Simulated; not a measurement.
Reactions of CH$_{2}$FNSi (`F[SiH]1C=N1`).

Computed with an electronic-structure code on PBE0-D4/def2-TZVP structures; ΔE is electronic, products minus reactants. CCSD(T)/CBS is the MP2 limit (def2-TZVPP, def2-QZVPP) plus CCSD(T) − MP2 in def2-TZVPP, frozen cores. This one scheme is used for every species, atoms too. Open shells (•) are unrestricted, without spin–orbit coupling. Spin–orbit coupling would lower the free atoms: a little for C, F, Si. Elements past krypton have def2 core potentials. Bonds to Ge, Mo are less sure, by a few kJ/mol each and by 10 to 20 or more in all where they break to atoms, as the def2 sets lack core-valence functions. Scalar relativity is left out up to krypton. Each species was taken in one conformer, which may not be the lowest.

(1) Order these by ΔE at CCSD(T)/CBS, lowest first. (Best estimate.)
A. `F[SiH]1C=N1` → `FC1=N[SiH2]1`
B. `F[SiH]1C=N1` + `[NH2][Al]([F])[F]` → `N[SiH]1C=N1` + `[F][Al]([F])[F]`
C. `F[SiH]1C=N1` + `N=[C]1[CH2][GeH]1[OH]` → `O[SiH]1C=N1` + `N=[C]1[CH2][GeH]1[F]`
D. `F[SiH]1C=N1` + NH₃ → `N[SiH]1C=N1` + H–F
E. `F[SiH]1C=N1` → C• + F• + 2 H• + N• + Si•
F. `F[SiH]1C=N1` + `[SiH3]C[NH][AlH][SH]` → `[SiH3][SiH]1C=N1` + `FC[NH][AlH][SH]`
G. `F[SiH]1C=N1` + CH₄ → `C[SiH]1C=N1` + H–F
H. `F[SiH]1C=N1` + `[CH3][Mo]([OH])(=[S])=[S]` → `C[SiH]1C=N1` + `[OH][Mo]([F])(=[S])=[S]`

Largest T1 diagnostic: 0.025, for `[CH3][Mo]([OH])(=[S])=[S]`, so its coupled-cluster energy is less sure.

Results:

(1) B (-0.11 eV), C (+0.09 eV), H (+0.24 eV), D (+0.72 eV), G (+1.35 eV), F (+1.64 eV), A (+1.91 eV), E (+24.20 eV).

Wall times of runs on species here (2 to 13 atoms): PBE0-D4/def2-TZVPP single point (17 runs), 0.15 to 4.9 s each; MP2/def2-QZVPP single point (13 runs), 7.5 to 37 s each; PBE0-D4/def2-TZVP relaxation (17 runs), 0.76 to 80 s each; PBE0-D4/def2-TZVP vibrational analysis (12 runs), 1.2 s to 3.2 min each. They ran on 2 to 4 threads of various AMD EPYC, Arm Neoverse and Intel Xeon processors (where recorded). Some hosts were shared with other jobs. The program was a development build.
